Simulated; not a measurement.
Ts, configuration [Rn] 5f14 6d10 7s2 7p5 (a chosen configuration; the ground configuration is not known).

Calculated with a radial shooting solver on a logarithmic mesh with Libxc functionals: Dirac Kohn-Sham, PBE, spin-unpolarised, spherical densities, finite nucleus; open shells fill j = l - 1/2 first; Fermi nuclear charge, rms radius 6.13 fm (estimated from 0.836 A^(1/3) + 0.57 fm).

Energy parts (hartree):
| part | energy |
|---|---|
| total | -53526.7345 |
| kinetic | 80796.8202 |
| electron-nucleus | -152272.3024 |
| Hartree | 18719.8510 |
| exchange-correlation | -771.1033 |

Orbitals (lengths in bohr, moments of r in powers of bohr; <r^-3> diverges for s and p1/2; r(max) is where P^2 peaks):
1s1/2: occ. 2; eigenvalue (hartree) -7945.202; <r> 0.008990; r(max) 0.004635
2s1/2: occ. 2; eigenvalue (hartree) -1651.506; <r> 0.03680; r(max) 0.03164
2p1/2: occ. 2; eigenvalue (hartree) -1618.140; <r> 0.02801; r(max) 0.01977
2p3/2: occ. 4; eigenvalue (hartree) -1102.680; <r^-3> 88080; <r> 0.04237; r(max) 0.03280
3s1/2: occ. 2; eigenvalue (hartree) -447.4834; <r> 0.09839; r(max) 0.09198
3p1/2: occ. 2; eigenvalue (hartree) -429.3462; <r> 0.09029; r(max) 0.08294
3p3/2: occ. 4; eigenvalue (hartree) -303.7270; <r^-3> 24490; <r> 0.1159; r(max) 0.1080
3d3/2: occ. 4; eigenvalue (hartree) -273.5565; <r^-3> 4451; <r> 0.09851; r(max) 0.08127
3d5/2: occ. 6; eigenvalue (hartree) -253.4273; <r^-3> 2836; <r> 0.1053; r(max) 0.08720
4s1/2: occ. 2; eigenvalue (hartree) -131.0315; <r> 0.2113; r(max) 0.2042
4p1/2: occ. 2; eigenvalue (hartree) -121.7202; <r> 0.2060; r(max) 0.1979
4p3/2: occ. 4; eigenvalue (hartree) -85.39247; <r^-3> 7337; <r> 0.2522; r(max) 0.2432
4d3/2: occ. 4; eigenvalue (hartree) -70.55896; <r^-3> 1316; <r> 0.2430; r(max) 0.2292
4d5/2: occ. 6; eigenvalue (hartree) -65.00817; <r^-3> 805.4; <r> 0.2548; r(max) 0.2404
4f5/2: occ. 6; eigenvalue (hartree) -45.61613; <r^-3> 222.3; <r> 0.2337; r(max) 0.1952
4f7/2: occ. 8; eigenvalue (hartree) -43.95934; <r^-3> 199.3; <r> 0.2392; r(max) 0.1999
5s1/2: occ. 2; eigenvalue (hartree) -35.79385; <r> 0.4151; r(max) 0.4048
5p1/2: occ. 2; eigenvalue (hartree) -31.46659; <r> 0.4191; r(max) 0.4062
5p3/2: occ. 4; eigenvalue (hartree) -20.72610; <r^-3> 2166; <r> 0.5071; r(max) 0.4896
5d3/2: occ. 4; eigenvalue (hartree) -14.33321; <r^-3> 356.8; <r> 0.5307; r(max) 0.5022
5d5/2: occ. 6; eigenvalue (hartree) -12.86685; <r^-3> 213.7; <r> 0.5555; r(max) 0.5246
6s1/2: occ. 2; eigenvalue (hartree) -7.43608; <r> 0.8251; r(max) 0.7867
6p1/2: occ. 2; eigenvalue (hartree) -5.75767; <r> 0.8674; r(max) 0.8168
5f5/2: occ. 6; eigenvalue (hartree) -5.21313; <r^-3> 46.51; <r> 0.6200; r(max) 0.5516
5f7/2: occ. 8; eigenvalue (hartree) -4.87706; <r^-3> 41.04; <r> 0.6344; r(max) 0.5631
6p3/2: occ. 4; eigenvalue (hartree) -3.24728; <r^-3> 477.4; <r> 1.081; r(max) 1.003
6d3/2: occ. 4; eigenvalue (hartree) -1.23111; <r^-3> 57.58; <r> 1.310; r(max) 1.149
6d5/2: occ. 6; eigenvalue (hartree) -1.00231; <r^-3> 32.63; <r> 1.398; r(max) 1.214
7s1/2: occ. 2; eigenvalue (hartree) -0.86358; <r> 1.890; r(max) 1.687
7p1/2: occ. 2; eigenvalue (hartree) -0.44592; <r> 2.217; r(max) 1.896
7p3/2: occ. 3; eigenvalue (hartree) -0.16726; <r^-3> 42.13; <r> 3.185; r(max) 2.590

The highest occupied level is 7p3/2 at -4.551 eV. The electron density at the nucleus is 5.551e+07 e/bohr^3. The density falls to 0.001 e/bohr^3 at r = 4.88 bohr.

The calculation behind this took 0.28 s of wall time on one thread (processor not recorded).
